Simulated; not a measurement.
input.yaml

```yaml
crystal:
  periodic: [false, false, false]
  atoms:
    - { symbol: Al, position_ang: [0.0, 0.0, 0.0] }
    - { symbol: H, position_ang: [0.0, 0.0, 1.91] }
    - { symbol: Cl, position_ang: [1.9312, 0.0, -1.115] }
    - { symbol: Cl, position_ang: [-1.9312, 0.0, -1.115] }
    - { symbol: F, position_ang: [0.0832, -1.8866, 0.6275] }
    - { symbol: H, position_ang: [0.0446, -1.0119, 1.7645] }
basis:
  gaussian: { orbitals: "6-31G*" }
hamiltonian:
  xc: revpbe
  dispersion: d4
relax:
  f_tol: 0.15
  max_steps: 25
  restrain:
    - { distance: [0, 4], at: 1.69, k: 30.0 }
    - { distance: [5, 1], at: 0.66, k: 30.0 }
    - { distance: [0, 1], at: 2.76, k: 30.0 }
    - { distance: [5, 4], at: 2.12, k: 30.0 }
```

Run as:

```bash
$ dft run input.yaml --threads 1 --pin off --max-ram 2048MiB --backend cpu --events-out ev --progress --plain --runs-dir out
```

Hardware: 1 thread of AMD EPYC 7R43 64-Core Processor (Zen 3) (shared host).

Q: Roughly how long does this run take, and how much memory?

A: 16 s, with a peak of 0.16 GiB, for 7 ionic steps.
